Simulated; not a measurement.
`F[SiH2][CH2][GeH3]` + `[OH][GeH3]` → `F[SiH2][O][GeH3]` + `[CH3][GeH3]` at 298.15 K and 1 bar (ligand exchange at the Si–C bond).

Gas-phase electronic energies from the program, PBE0-D4/def2-TZVP geometries. CCSD(T)/CBS adds triple-zeta CCSD(T) − MP2 to the extrapolated MP2 energy (def2 sets, frozen cores). For Ge outer-core shells are correlated without core-valence functions, which leaves a few kJ/mol of doubt a bond. Scalar relativity is left out up to krypton. Each species was taken in one conformer, which may not be the lowest.

| species | CCSD(T)/CBS energy (Eh) | H − E (kJ/mol) | S (J/(mol·K)) |
| --- | --- | --- | --- |
| `F[SiH2][CH2][GeH3]` | -2507.31330 | 206.0 | 361.6 |
| `[OH][GeH3]` | -2153.69723 | 109.3 | 272.0 |
| `F[SiH2][O][GeH3]` | -2543.28863 | 147.4 | 358.5 |
| `[CH3][GeH3]` | -2117.76728 | 170.1 | 269.4 |

H − E and S are ideal-gas, rigid-rotor, harmonic terms from PBE0-D4/def2-TZVP, for one conformer and one mirror image of each species. 1 Eh = 2625.50 kJ/mol, R = 8.31446 J/(mol·K).

By hand: ΔE, ΔH, ΔS and ΔG.

ΔE = (-2543.28863) + (-2117.76728) − (-2507.31330) − (-2153.69723) = -0.04538 Eh = -119.1 kJ/mol. Δ(H − E) = 147.4 + 170.1 − 206.0 − 109.3 = 2.2, so ΔH = -116.9 kJ/mol. ΔS = 358.5 + 269.4 − 361.6 − 272.0 = -5.7 J/(mol·K). ΔG = -116.9 − 298.15 × (-5.7)/1000 = -115.2 kJ/mol.

By hand: the equilibrium constant, and the temperature at which ΔG would vanish if ΔH and ΔS stayed fixed.

log₁₀ K = −ΔG/(RT ln 10) = 20.2. ΔG = 0 at ΔH/ΔS = 20509 K, far beyond where these terms or the molecules hold.

The number of gas molecules stays the same, so ΔS is small and ΔH decides. A doubt of 5 kJ/mol in ΔE shifts log₁₀ K by 0.9 here. Other conformers and mirror images would add mixing entropy, several J/(mol·K) or more a flexible species. Modes under 60 cm⁻¹, often nearly free rotors, make the harmonic entropy too high. These are equilibria of isolated gas molecules and say nothing of rates. Largest T1 diagnostic: 0.012 (customary marks: 0.02 for closed shells, 0.045 for open ones).

Wall-clock times of runs on species here (6 to 11 atoms): PBE0-D4/def2-TZVP relaxation (4 runs), 2.2 to 25 s each; PBE0-D4/def2-TZVP vibrational analysis (4 runs), 11 s to 2.2 min each. They ran on 2 to 4 threads of Arm Neoverse V2 or Intel Xeon 6975P-C (where recorded). Some hosts were shared, and the program was a development build.
